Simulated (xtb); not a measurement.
All values below come from GFN2-xTB (xtb).

```
xtb start.xyz --ohess tight --gfn 2 --chrg 0 --uhf 0 --iterations 400

# start.xyz
13

C     -0.502293     1.339801     0.185564
C      0.114327    -0.020231     0.020111
C     -0.828335    -1.104333    -0.419654
C      1.493871    -0.104477    -0.382851
C      1.226745    -0.376963     0.861471
H     -0.938477     1.677542    -0.761072
H     -1.302260     1.306458     0.933485
H      0.221471     2.098437     0.507069
H     -0.335683    -2.078222    -0.527174
H     -1.639454    -1.221355     0.307558
H     -1.275694    -0.850262    -1.387002
H      2.204202    -0.005442    -1.165463
H      1.561580    -0.660952     1.827958
```

Output:

```
[...]
         :: -> isotropic ES            0.002925909804 Eh    ::
         :: -> anisotropic ES          0.003853124059 Eh    ::
         :: -> anisotropic XC          0.012284694292 Eh    ::
         :: -> dispersion             -0.006843222107 Eh    ::
         :: repulsion energy           0.264309887739 Eh    ::
         :: add. restraining           0.000000000000 Eh    ::
         :: total charge               0.000000000000 e     ::
         :::::::::::::::::::::::::::::::::::::::::::::::::::::

           -------------------------------------------------
          |                Numerical Hessian                |
           -------------------------------------------------
step length          :   0.00500
SCC accuracy         :   0.30000
Hessian scale factor :   1.00000
frozen atoms in %    :   0.00000    0
RMS gradient         :   0.00020
estimated CPU  time      0.01 min
estimated wall time      0.01 min

writing file <hessian>.

 projected vibrational frequencies (cm⁻¹)
eigval :       -0.00    -0.00    -0.00     0.00     0.00     0.00
eigval :      139.89   172.44   349.25   353.66   379.10   398.34
eigval :      689.43   734.84   774.08   825.19   935.16   951.68
eigval :      972.08  1010.75  1033.35  1119.49  1204.97  1357.03
eigval :     1403.82  1415.22  1491.31  1495.25  1501.05  1505.30
eigval :     1758.65  3003.23  3005.72  3011.78  3018.41  3034.68
eigval :     3035.83  3211.24  3233.77
           -------------------------------------------------
          |                Property Printout                |
           -------------------------------------------------

    * Orbital Energies and Occupations

         #    Occupation            Energy/Eh            Energy/eV
      -------------------------------------------------------------
         1        2.0000           -0.6456447             -17.5689
         2        2.0000           -0.6008653             -16.3504
         3        2.0000           -0.5853584             -15.9284
         4        2.0000           -0.5479669             -14.9109
         5        2.0000           -0.5388884             -14.6639
         6        2.0000           -0.5016997             -13.6519
         7        2.0000           -0.4908202             -13.3559
         8        2.0000           -0.4888005             -13.3009
         9        2.0000           -0.4720138             -12.8441
        10        2.0000           -0.4581279             -12.4663
        11        2.0000           -0.4433563             -12.0643
        12        2.0000           -0.4276199             -11.6361
        13        2.0000           -0.3878683             -10.5544
        14        2.0000           -0.3874207             -10.5423 (HOMO)
        15                         -0.2054616              -5.5909 (LUMO)
        16                         -0.0344630              -0.9378
        17                          0.0662150               1.8018
        18                          0.1302860               3.5453
        19                          0.1375665               3.7434
        20                          0.1705886               4.6420
        21                          0.1724188               4.6918
        22                          0.2029229               5.5218
        23                          0.2289362               6.2297
        24                          0.2394942               6.5170
        25                          0.2559794               6.9656
       ...                                ...                  ...
        28                          0.8771961              23.8697
      -------------------------------------------------------------
                  HL-Gap            0.1819591 Eh            4.9514 eV
             Fermi-level           -0.2964412 Eh           -8.0666 eV

     #   Z          covCN         q      C6AA      α(0)
     1   6 C        3.753    -0.111    22.689     6.792
     2   6 C        3.905     0.023    20.124     6.376
     3   6 C        3.753    -0.111    22.689     6.792
     4   6 C        2.886    -0.046    29.134     8.849
     5   6 C        2.886    -0.046    29.134     8.849
     6   1 H        0.925     0.035     2.519     2.482
     7   1 H        0.925     0.035     2.519     2.482
     8   1 H        0.925     0.030     2.591     2.517
     9   1 H        0.925     0.030     2.591     2.517
    10   1 H        0.925     0.035     2.519     2.482
    11   1 H        0.925     0.035     2.519     2.482
    12   1 H        0.927     0.046     2.368     2.407
    13   1 H        0.927     0.046     2.368     2.407

 Mol. C6AA /au·bohr⁶  :       1398.573796
 Mol. C8AA /au·bohr⁸  :      31368.923281
 Mol. α(0) /au        :         57.435306

Wiberg/Mayer (AO) data.
largest (>0.10) Wiberg bond orders for each atom

 ---------------------------------------------------------------------------
     #   Z sym  total        # sym  WBO       # sym  WBO       # sym  WBO
 ---------------------------------------------------------------------------
     1   6 C    3.997 --     2 C    1.001     8 H    0.988     6 H    0.983
                             7 H    0.983
     2   6 C    3.919 --     3 C    1.001     1 C    1.001     5 C    0.942
                             4 C    0.942
     3   6 C    3.997 --     2 C    1.001     9 H    0.988    11 H    0.983
                            10 H    0.983
     4   6 C    3.948 --     5 C    1.973    12 H    0.965     2 C    0.942
     5   6 C    3.948 --     4 C    1.973    13 H    0.965     2 C    0.942
     6   1 H    0.999 --     1 C    0.983
     7   1 H    0.999 --     1 C    0.983
     8   1 H    0.999 --     1 C    0.988
     9   1 H    0.999 --     3 C    0.988
    10   1 H    0.999 --     3 C    0.983
    11   1 H    0.999 --     3 C    0.983
    12   1 H    0.998 --     4 C    0.965
    13   1 H    0.998 --     5 C    0.965
 ---------------------------------------------------------------------------

Topologies differ in total number of bonds
Writing topology from bond orders to xtbtopo.mol

molecular dipole:
                 x           y           z       tot (Debye)
 q only:        0.036      -0.006       0.006
   full:        0.080      -0.014       0.014       0.209
molecular quadrupole (traceless):
                xx          xy          yy          xz          yz          zz
 q only:        0.308      -0.113      -0.489      -0.006      -0.180       0.181
  q+dip:        0.058      -0.187      -2.051      -0.528      -0.998       1.993
   full:        0.099      -0.096      -0.866      -0.193      -0.407       0.768

           -------------------------------------------------
          |                Geometry Summary                 |
           -------------------------------------------------

      molecular mass/u    :       68.1172055
   center of mass at/Å    :        0.2506859      -0.0443632       0.0441007
  moments of inertia/u·Å² :        0.7303301E+02   0.9344097E+02   0.1299260E+03
rotational constants/cm⁻¹ :        0.2308221E+00   0.1804094E+00   0.1297480E+00

 * 11 selected distances

     #   Z          #   Z                                           value/Å
     1   6 C        2   6 C                                       1.5171195 (max)
     2   6 C        3   6 C                                       1.5171195
     4   6 C        5   6 C                                       1.3022655
     1   6 C        6   1 H                                       1.0894512
     1   6 C        7   1 H                                       1.0894515
     1   6 C        8   1 H                                       1.0877556
     3   6 C        9   1 H                                       1.0877556
     3   6 C       10   1 H                                       1.0894515
     3   6 C       11   1 H                                       1.0894512
     4   6 C       12   1 H                                       1.0626456 (min)
     5   6 C       13   1 H                                       1.0626463

 * 2 distinct bonds (by element types)

   Z      Z             #   av. dist./Å        max./Å        min./Å
   1 H    6 C           8     1.0823261     1.0894515     1.0626456
   6 C    6 C           3     1.4455015     1.5171195     1.3022655

           -------------------------------------------------
          |               Frequency Printout                |
           -------------------------------------------------
 projected vibrational frequencies (cm⁻¹)
eigval :       -0.00    -0.00    -0.00     0.00     0.00     0.00
eigval :      139.89   172.44   349.25   353.66   379.10   398.34
eigval :      689.43   734.84   774.08   825.19   935.16   951.68
eigval :      972.08  1010.75  1033.35  1119.49  1204.97  1357.03
eigval :     1403.82  1415.22  1491.31  1495.25  1501.05  1505.30
eigval :     1758.65  3003.23  3005.72  3011.78  3018.41  3034.68
eigval :     3035.83  3211.24  3233.77
 reduced masses (amu)
   1: 10.12   2: 10.16   3:  9.68   4:  9.63   5: 10.45   6:  8.73   7:  1.21   8:  1.50
   9:  7.63  10:  7.78  11:  7.66  12:  8.51  13:  4.93  14:  3.20  15:  9.31  16:  7.01
  17:  2.40  18:  6.67  19:  4.19  20:  3.39  21:  4.92  22:  6.16  23: 10.19  24: 10.88
  25:  3.30  26:  3.01  27:  1.59  28:  1.58  29:  1.55  30:  1.73  31: 10.88  32:  1.94
  33:  1.94  34:  1.60  35:  1.50  36:  1.60  37:  1.68  38:  1.82  39:  2.30
 IR intensities (km·mol⁻¹)
   1:  0.01   2:  0.00   3:  0.01   4:  0.00   5:  0.00   6:  0.00   7:  0.00   8:  0.22
Molecule has the following symmetry elements: (C2) 2*(sigma)
It seems to be the C2v point group
   9:  0.00  10:  0.05  11:  3.54  12:  0.16  13:  0.01  14: 28.43  15:  0.42  16:  0.00
  17:  6.09  18:  9.34  19:  1.40  20:  0.00  21:  7.62  22:  2.18  23: 37.06  24: 20.78
  25:  5.38  26:  0.32  27:  0.00  28:  1.18  29:  3.56  30:  0.76  31: 18.03  32:  0.00
  33: 77.43  34:  0.28  35: 78.06  36: 64.83  37: 14.54  38: 16.44  39: 13.96
 Raman intensities (Ä⁴*amu⁻¹)
   1:  0.00   2:  0.00   3:  0.00   4:  0.00   5:  0.00   6:  0.00   7:  0.00   8:  0.00
   9:  0.00  10:  0.00  11:  0.00  12:  0.00  13:  0.00  14:  0.00  15:  0.00  16:  0.00
  17:  0.00  18:  0.00  19:  0.00  20:  0.00  21:  0.00  22:  0.00  23:  0.00  24:  0.00
  25:  0.00  26:  0.00  27:  0.00  28:  0.00  29:  0.00  30:  0.00  31:  0.00  32:  0.00
  33:  0.00  34:  0.00  35:  0.00  36:  0.00  37:  0.00  38:  0.00  39:  0.00
 output can be read by thermo (or use thermo option).
 writing <g98.out> molden fake output.
 recommended (thermochemical) frequency scaling factor: 1.0
           -------------------------------------------------
          |             Thermodynamic Functions             |
           -------------------------------------------------

c2v symmetry found (for desy threshold:  0.10E+00) used in thermo

          ...................................................
          :                      SETUP                      :
          :.................................................:
          :  # frequencies                          33      :
          :  # imaginary freq.                       0      :
          :  linear?                             false      :
          :  only rotor calc.                    false      :
          :  symmetry                              c2v      :
          :  rotational number                       2      :
          :  scaling factor                  1.0000000      :
          :  rotor cutoff                   50.0000000 cm⁻¹ :
          :  imag. cutoff                  -20.0000000 cm⁻¹ :
          :.................................................:

    mode    ω/cm⁻¹     T·S(HO)/kcal·mol⁻¹    T·S(FR)/kcal·mol⁻¹   T·S(vib)
   ------------------------------------------------------------------------
       1    139.89    -0.83641 ( 98.39%)    -0.75140 (  1.61%)    -0.83504
       2    172.44    -0.71817 ( 99.30%)    -0.68951 (  0.70%)    -0.71797
   ------------------------------------------------------------------------

   temp. (K)  partition function   enthalpy   heat capacity  entropy
                                   cal/mol     cal/K/mol   cal/K/mol   J/K/mol
 298.15  VIB   8.93                 2061.718     15.948     11.261
         ROT  0.360E+05              888.752      2.981     23.828
         INT  0.321E+06             2950.471     18.929     35.089
         TR   0.544E+27             1481.254      4.968     38.556
         TOT                        4431.7246    23.8972    73.6447   308.1293

       T/K    H(0)-H(T)+PV         H(T)/Eh          T*S/Eh         G(T)/Eh
   ------------------------------------------------------------------------
    298.15    0.706240E-02    0.117613E+00    0.349910E-01    0.826218E-01
   ------------------------------------------------------------------------

         :::::::::::::::::::::::::::::::::::::::::::::::::::::
         ::                  THERMODYNAMIC                  ::
         :::::::::::::::::::::::::::::::::::::::::::::::::::::
         :: total free energy         -14.602726046273 Eh   ::
         ::.................................................::
         :: total energy              -14.685347821889 Eh   ::
         :: zero point energy           0.110550331096 Eh   ::
         :: G(RRHO) w/o ZPVE           -0.027928555480 Eh   ::
         :: G(RRHO) contrib.            0.082621775616 Eh   ::
         :::::::::::::::::::::::::::::::::::::::::::::::::::::

optimized geometry written to: xtbopt.xyz

           -------------------------------------------------
          | TOTAL ENERGY              -14.685347821889 Eh   |
          | TOTAL ENTHALPY            -14.567735088091 Eh   |
          | TOTAL FREE ENERGY         -14.602726046273 Eh   |
          | GRADIENT NORM               0.000197550626 Eh/α |
          | HOMO-LUMO GAP               4.951359050419 eV   |
           -------------------------------------------------

------------------------------------------------------------------------
```

Cost: very roughly 0.4 core-seconds.
